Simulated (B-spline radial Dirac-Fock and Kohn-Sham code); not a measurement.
## Run log: Cm⁺

ΔSCF core binding energies without Breit or QED terms, calculated with a radial atomic solver. Keys: rel is the Hamiltonian (dirac, or spin-free x2c and nr, where L3 and M5 stand for the whole 2p and 3d shells), method is hf or an exchange,correlation pair (spin-unpolarised, also for the hole states), nuc the nuclear model, radius_factor scales its radius, rmax is the box in bohr, h the logarithmic mesh step, order the B-spline order, points the quadrature points per cell, c_factor scales the speed of light, and damp, ndamp, maxit and tol steer the iteration. The run stops when the commutator error falls below 10·tol·max(1, Z/10), or the numerical noise floor, and the energy has settled to about 1e-8 Ha; the virial ratio is −V/T.

Input (task.json):

```json
{"items": [{"Z": 96, "q": 1, "cfg": [[1, 0, 2], [2, 0, 2], [2, 1, 6], [3, 0, 2], [3, 1, 6], [3, 2, 10], [4, 0, 2], [4, 1, 6], [4, 2, 10], [4, 3, 14], [5, 0, 2], [5, 1, 6], [5, 2, 10], [5, 3, 7], [6, 0, 2], [6, 1, 6], [7, 0, 2]], "A": 247, "rrms": 5.8153, "do": "settings", "holes": ["K", "L3", "M5"],
  "settings": [{"rel": "dirac", "method": "hf", "nuc": "fermi", "radius_factor": 1.0, "rmax": 45.0, "h": 0.3, "order": 8, "points": 10, "c_factor": 1.0, "maxit": 60, "damp": 0.5, "ndamp": 3, "tol": 1e-08}]}]}
```

Command: `python xray2_run.py task.json out`

Ground-state iterations:

```
iter   energy (Ha)        error
   1   -31303.22337675  4.36e+00
   2   -31316.54211709  6.32e-01
   3   -31323.50445452  2.08e-01
   4   -31324.19322813  8.26e-02
   5   -31324.31157134  2.36e-02
   6   -31324.32328489  8.85e-03
   7   -31324.32461217  2.69e-03
   8   -31324.32495605  1.32e-03
   9   -31324.32499765  1.31e-04
  10   -31324.32499832  2.43e-05
  11   -31324.32499834  4.83e-06
  12   -31324.32499834  1.76e-07
```

The ground state converged in 12 iterations, with total energy -31324.32500 Ha, virial ratio 1.79877 and highest orbital energy -12.09 eV. ΔSCF binding energies: K (1s) 129102.9 eV, L3 (2p3/2) 19054.4 eV, M5 (3d5/2) 4036.1 eV.
